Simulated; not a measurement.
H₄NSi, charge -1, singlet, geometry from GFN2-xTB (a state made from the parent by changing its charge) (a gas-phase anion, which may not be bound at this level), atoms displaced at random by about 0.1 Å a coordinate; B3LYP/6-31G*.

Input for the program:
Input:
```yaml
crystal:
  periodic: [false, false, false]
  atoms:
    - {symbol: N, position_ang: [1.05273716, -0.30345006, -0.23791004]}
    - {symbol: Si, position_ang: [-0.33975647, 0.08304947, 0.27978217]}
    - {symbol: H, position_ang: [1.88775959, -0.09851587, 0.13053974]}
    - {symbol: H, position_ang: [-0.83871557, 0.04125621, 1.53087048]}
    - {symbol: H, position_ang: [-1.33524393, -0.81000535, -0.58540227]}
    - {symbol: H, position_ang: [-0.68156054, 1.66969511, -0.29559466]}
basis:
  gaussian:
    orbitals: 6-31G*
hamiltonian:
  xc: b3lyp
total_charge: -1
relax: {max_displacement: 0.5}
```

Task: What does the program print? Leave out banner, timings and long lists.

Result: 
```
Functional definition: B3LYP
469 factors; integrals over basis functions are off by at most 5.0e-4 eV
mean field evaluation 1: about -9428.4533 eV, gradient 3.6e1 eV
mean field evaluation 2: about -9418.3557 eV, gradient 7.3e1 eV
mean field evaluation 4: about -9431.0429 eV, gradient 8.2e-1 eV
mean field evaluation 8: about -9431.0459 eV, gradient 5.0e-3 eV
mean field -9431.04585878 eV, -346.5845427176 hartree, gradient 2.7e-5 eV, S^2 0.000000; 0 other end points of the search recorded, 0 dependent functions left out
the calculation of the forces begins
reference -9431.04605965 eV, -346.5845500994 hartree; 13, 13 occupied and 29, 29 virtual orbitals, 469 factors
relax step   1: F+E_penalty+E_count = -9431.04585878 eV  Δ(F+E_penalty+E_count) = +0.000e0 eV  max|allowed force component| = 4.665e0 eV/Å  Δτ_max = 0.0000 Å  (21 SCF iters, accepted)
these checks for a lower state are left out or cut short: starts, cluster_reference, orbital_swaps, neighbouring_geometries, increment
469 factors; integrals over basis functions are off by at most 6.5e-4 eV
mean field evaluation 16: about -9431.8865 eV, gradient 3.5e-1 eV
mean field -9431.88794868 eV, -346.6154889506 hartree, gradient 2.1e-5 eV, S^2 0.000000; 0 other end points of the search recorded, 0 dependent functions left out
the calculation of the forces begins
reference -9431.88814500 eV, -346.6154961653 hartree; 13, 13 occupied and 29, 29 virtual orbitals, 469 factors
relax step   2: F+E_penalty+E_count = -9431.88794868 eV  Δ(F+E_penalty+E_count) = -8.421e-1 eV  max|allowed force component| = 2.634e0 eV/Å  Δτ_max = 0.3616 Å  (25 SCF iters, accepted)
these checks for a lower state are left out or cut short: starts, cluster_reference, orbital_swaps, neighbouring_geometries, increment
469 factors; integrals over basis functions are off by at most 7.5e-4 eV
mean field -9432.24075629 eV, -346.6284543914 hartree, gradient 4.2e-5 eV, S^2 0.000000; 0 other end points of the search recorded, 0 dependent functions left out
the calculation of the forces begins
reference -9432.24095841 eV, -346.6284618191 hartree; 13, 13 occupied and 29, 29 virtual orbitals, 469 factors
relax step   3: F+E_penalty+E_count = -9432.24075629 eV  Δ(F+E_penalty+E_count) = -3.528e-1 eV  max|allowed force component| = 1.389e0 eV/Å  Δτ_max = 0.2574 Å  (26 SCF iters, accepted)
these checks for a lower state are left out or cut short: starts, cluster_reference, orbital_swaps, neighbouring_geometries, increment
[...]
relax step   4: F+E_penalty+E_count = -9432.32161105 eV  Δ(F+E_penalty+E_count) = -8.085e-2 eV  max|allowed force component| = 3.766e-1 eV/Å  Δτ_max = 0.0724 Å  (25 SCF iters, accepted)
[...]
469 factors; integrals over basis functions are off by at most 7.9e-4 eV
mean field -9432.34360752 eV, -346.6322341044 hartree, gradient 4.2e-5 eV, S^2 0.000000; 0 other end points of the search recorded, 0 dependent functions left out
the calculation of the forces begins
reference -9432.34380983 eV, -346.6322415388 hartree; 13, 13 occupied and 29, 29 virtual orbitals, 469 factors
relax step   5: F+E_penalty+E_count = -9432.34360752 eV  Δ(F+E_penalty+E_count) = -2.200e-2 eV  max|allowed force component| = 5.031e-2 eV/Å  Δτ_max = 0.0430 Å  (21 SCF iters, accepted)
these checks for a lower state are left out or cut short: starts, cluster_reference, orbital_swaps, neighbouring_geometries, increment
469 factors; integrals over basis functions are off by at most 7.9e-4 eV
mean field -9432.34384654 eV, -346.6322428880 hartree, gradient 9.6e-6 eV, S^2 0.000000; 0 other end points of the search recorded, 0 dependent functions left out
the calculation of the forces begins
reference -9432.34404879 eV, -346.6322503206 hartree; 13, 13 occupied and 29, 29 virtual orbitals, 469 factors
relax step   6: F+E_penalty+E_count = -9432.34384654 eV  Δ(F+E_penalty+E_count) = -2.390e-4 eV  max|allowed force component| = 5.683e-3 eV/Å  Δτ_max = 0.0061 Å  (21 SCF iters, accepted)
469 factors; integrals over basis functions are off by at most 7.9e-4 eV
mean field -9432.34384654 eV, -346.6322428880 hartree, gradient 9.6e-6 eV, S^2 0.000000; 1 other end points of the search recorded, 0 dependent functions left out
the calculation of the forces begins
reference -9432.34404879 eV, -346.6322503206 hartree; 13, 13 occupied and 29, 29 virtual orbitals, 469 factors
Total energy: -9432.34404879 eV, -346.6322503206 hartree
Atom 0 at     1.175369    -0.498581    -0.268302 Å, force    -0.000132     0.003397     0.002869 eV/Å
Atom 1 at    -0.329114     0.105706     0.126624 Å, force    -0.000529     0.004860     0.005683 eV/Å
Atom 2 at     1.941220     0.010520     0.186628 Å, force    -0.001015    -0.003213    -0.003903 eV/Å
Atom 3 at    -0.866961     0.104136     1.582601 Å, force    -0.000389    -0.000218    -0.004984 eV/Å
Atom 4 at    -1.412980    -0.692392    -0.574273 Å, force     0.001207    -0.000666    -0.000433 eV/Å
Atom 5 at    -0.762314     1.552640    -0.230993 Å, force     0.000858    -0.004160     0.000768 eV/Å
Dipole moment:    -0.057591     0.242068     0.190995 e Å
```
